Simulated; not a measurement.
Species: the nitrogen ion N2+. Configuration: [He] 2s2 2p0.5 3p0.5 (fractional occupations, a model configuration).

All-electron calculation, scalar-relativistic Kohn-Sham, PW91, spin-unpolarised, spherical densities, finite nucleus; Fermi nuclear charge, rms radius 2.5582 fm. Program: a radial shooting solver on a logarithmic mesh with Libxc functionals.

Energy parts (eV):
part                     energy
total                 -1426.195
kinetic                1424.828
electron-nucleus      -3167.381
Hartree                 467.667
exchange-correlation   -151.308

Orbitals (lengths in bohr, moments of r in powers of bohr):
orbital  occ.  eigenvalue (eV)     <r>
1s          2        -432.3387  0.2292
2s          2         -54.0971   1.142
2p        0.5         -42.6900   1.091
3p        0.5         -12.8137   3.521

The highest occupied level is 3p at -12.814 eV. The electron density at the nucleus is 215.9 e/bohr^3 (large components only). Summed over all electrons, <r^2> = 11.07 bohr^2, which gives a Langevin (diamagnetic) susceptibility term of -8.77 x 10^-6 cm^3/mol.

The calculation behind this took 0.09 s of wall time on one thread (processor not recorded).
